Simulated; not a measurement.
Values are calculated unless marked as measured or tabulated.
All-electron atom: Zn II in [Ar] 3d9.75 4s1 4p0.25 (fractional occupations, a model configuration).

Level of theory: scalar-relativistic Kohn-Sham, PBEsol, spin-polarised, spherical densities, finite nucleus; open shells are filled with parallel spins first; Fermi nuclear charge, rms radius 3.9283 fm (a radial shooting solver on a logarithmic mesh with Libxc functionals).

Energy parts (eV):
part                       energy
total                  -48820.777
kinetic                 49593.294
electron-nucleus      -117358.040
Hartree                 20842.771
exchange-correlation    -1898.801

Orbitals (lengths in bohr, moments of r in powers of bohr; r(max) is where P^2 peaks; r(90%) holds 90 % of the orbital's charge):
orbital  occ.  eigenvalue (eV)  r(90%)   r(max)       <r^4>     <r^2>
1s up       1        -9529.028  0.0899  0.03293  0.00002989  0.003409
1s down     1        -9528.969  0.0899  0.03293  0.00002989  0.003409
2s up       1        -1169.167   0.350   0.1894    0.006346   0.06045
2s down     1        -1169.010   0.350   0.1894    0.006344   0.06045
2p up       3        -1015.351   0.324   0.1521    0.004700   0.04826
2p down     3        -1015.219   0.324   0.1521    0.004699   0.04825
3s up       1        -140.8839    1.02   0.5882      0.4698    0.5365
3s down     1        -140.5676    1.02   0.5883      0.4680    0.5359
3p up       3         -95.2001    1.10   0.5921      0.6409    0.6009
3p down     3         -94.8637    1.10   0.5922      0.6349    0.5992
3d up       5         -21.9368    1.56   0.5645       3.077     1.048
3d down  4.75         -21.4224    1.52   0.5640       2.800     1.010
4s up       1         -15.4091    3.50    1.964       64.04     6.271
4s down     0         -13.7499    3.53    1.948       66.32     6.339
4p up    0.25          -8.8285    4.57    2.449       183.5     10.37
4p down     0          -7.2408    4.71    2.485       211.0     10.97

The highest occupied level is 4p up at -8.829 eV. The configuration is held as typed, so some empty levels lie below it. Summed over all electrons, <r^2> = 23.99 bohr^2, which gives a Langevin (diamagnetic) susceptibility term of -19 x 10^-6 cm^3/mol.

The run behind this took 0.15 s on one thread of Arm Neoverse V2. The host was shared with other jobs, which can slow a run.
